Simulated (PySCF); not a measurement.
bifluoride (F2H), SMILES F.[F-] (of its parts, which are bonded in the computed structure), charge -1, multiplicity 1. Atoms are numbered in the order given.

```xyz
3

F      0.0000     0.0000     1.1504
H      0.0000     0.0000     0.0000
F      0.0000     0.0000    -1.1504
```
Charge -1, spin multiplicity 1.

Geometry: B3LYP-D3(BJ)/def2-TZVPD.

Method: PySCF with ωB97X/def2-TZVPD.

Gas-phase values at a fixed geometry.

Computed frontier levels, gap, dipole moment and polarisability:
- highest occupied level = -5.51 eV
- lowest empty level = 7.33 eV
- orbital gap = 12.84 eV
- dipole moment about the centre of nuclear charge = 0.00 D
- mean static polarisability = 16.5 bohr³ (2.44 Å³)
- polarisability, principal values = 14.7, 14.7, 20.1 bohr³
